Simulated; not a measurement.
Db2+, configuration [Hg] 5f14 6p5 6d2 7s1 7p1 (not the ground configuration).

Calculated with a radial shooting solver on a logarithmic mesh with Libxc functionals: scalar-relativistic Kohn-Sham, PBEsol, spin-polarised, spherical densities, finite nucleus; open shells are filled with parallel spins first (spin-orbit coupling, left out, can overturn this in heavy ions); Fermi nuclear charge, rms radius 5.96 fm (estimated from 0.836 A^(1/3) + 0.57 fm).

Energy parts (hartree):
total: -39436.9670
kinetic: 49629.0164
electron-nucleus: -102731.1789
Hartree: 14258.9518
exchange-correlation: -593.7563

Orbitals (lengths in bohr, moments of r in powers of bohr; r(90%) holds 90 % of the orbital's charge):
| orbital | occ. | eigenvalue (hartree) | <r^2> | r(90%) |
|---|---|---|---|---|
| 1s up | 1 | -5938.815 | 0.0001757 | 0.0208 |
| 1s down | 1 | -5938.812 | 0.0001757 | 0.0208 |
| 2s up | 1 | -1172.818 | 0.002576 | 0.0730 |
| 2s down | 1 | -1172.814 | 0.002576 | 0.0730 |
| 2p up | 3 | -919.6194 | 0.002515 | 0.0743 |
| 2p down | 3 | -919.6154 | 0.002515 | 0.0743 |
| 3s up | 1 | -308.9125 | 0.01661 | 0.177 |
| 3s down | 1 | -308.9103 | 0.01661 | 0.177 |
| 3p up | 3 | -240.6122 | 0.01901 | 0.192 |
| 3p down | 3 | -240.6100 | 0.01901 | 0.192 |
| 3d up | 5 | -193.2086 | 0.01607 | 0.181 |
| 3d down | 5 | -193.2058 | 0.01607 | 0.181 |
| 4s up | 1 | -85.33281 | 0.07472 | 0.368 |
| 4s down | 1 | -85.32879 | 0.07472 | 0.368 |
| 4p up | 3 | -63.15803 | 0.09129 | 0.409 |
| 4p down | 3 | -63.15391 | 0.09129 | 0.409 |
| 4d up | 5 | -45.09564 | 0.09846 | 0.431 |
| 4d down | 5 | -45.09109 | 0.09845 | 0.431 |
| 4f up | 7 | -27.42688 | 0.09107 | 0.428 |
| 4f down | 7 | -27.42264 | 0.09106 | 0.428 |
| 5s up | 1 | -21.13126 | 0.2970 | 0.725 |
| 5s down | 1 | -21.12283 | 0.2970 | 0.725 |
| 5p up | 3 | -13.89783 | 0.3900 | 0.836 |
| 5p down | 3 | -13.89018 | 0.3898 | 0.836 |
| 5d up | 5 | -7.55072 | 0.5167 | 0.977 |
| 5d down | 5 | -7.54088 | 0.5156 | 0.976 |
| 6s up | 1 | -3.97855 | 1.365 | 1.57 |
| 6s down | 1 | -3.93007 | 1.350 | 1.56 |
| 6p up | 3 | -2.23167 | 2.159 | 1.99 |
| 6p down | 2 | -2.15534 | 2.120 | 1.97 |
| 5f up | 7 | -1.75642 | 0.9490 | 1.39 |
| 5f down | 7 | -1.72969 | 0.9268 | 1.37 |
| 7s up | 1 | -0.89425 | 7.656 | 3.72 |
| 6d up | 2 | -0.86684 | 4.707 | 3.02 |
| 7s down | 0 | -0.78370 | 7.702 | 3.73 |
| 6d down | 0 | -0.76106 | 4.643 | 3.01 |
| 7p up | 1 | -0.55706 | 12.99 | 4.86 |
| 7d up | 0 | -0.27556 | 30.65 | 7.51 |
| 6f up | 0 | -0.21617 | 27.68 | 7.42 |

The highest occupied level is 7p up at -15.158 eV. The configuration is held as typed, so some empty levels lie below it. The density falls to 0.001 e/bohr^3 at r = 4.50 bohr. Summed over all electrons, <r^2> = 68.00 bohr^2, which gives a Langevin (diamagnetic) susceptibility term of -53.9 x 10^-6 cm^3/mol. The electron density at the nucleus is 2.133e+07 e/bohr^3 (large components only). The spin density at the nucleus is 859.9 e/bohr^3 (1s -3.5, 2s 0.4, 3s 3.6, 4s 1.6, 5s 4.3, 6s -96.6, 7s 950.1).

Timing: the calculation behind this took 0.52 s of wall time on one thread of Arm Neoverse N1. The host was shared with other jobs, which can slow a run.
